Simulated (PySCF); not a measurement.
# Two-component Hartree-Fock for Sg⁹⁶⁺ (seaborgium, charge +96)

Start: [Ne]. Calculated with PySCF 2.14 in an uncontracted even-tempered set (16 s from 110 bohr⁻², ratio 2.4; 14 p from 140 bohr⁻², ratio 2.4; 5 d from 470 bohr⁻², ratio 2.6; 4 f from 700 bohr⁻², ratio 2.6): generalised Hartree-Fock with the X2C-1e Hamiltonian and a Gaussian nucleus; one run each with spin-orbit coupling (SO) switched off, then screened by Boettger's factors.

```tsv
spinor shell	electrons	ε, spin-free (eV)	ε, screened SO (eV)	weight of nominal j (screened SO)	rms radius, screened SO (bohr)
1s1/2	2	-177206.0	-177052.8	1.000	0.0120
2s1/2	2	-43618.2	-43578.7	1.000	0.0485
2p1/2	2	-36457.6	-42718.3	1.000	0.0399
2p3/2	4	-36457.6	-34540.8	1.000	0.0509
```

```csv
quantity,spin-free,screened SO
E (hartree),-25387.81075,-25571.46327
M_J,0,0
⟨J²⟩,0.000,0.000
⟨L²⟩,0.000,0.201
⟨S²⟩,0.000,0.201
```

Breit and QED terms are absent; they matter most for the inner s and p1/2 levels.

Densities and radii are taken from the X2C orbitals without a picture-change correction, which distorts them close to the nucleus.

Without spin-orbit coupling the j labels of p, d and f shells carry no meaning; the spin-free column gives the mean over the occupied spinors of each nl shell.
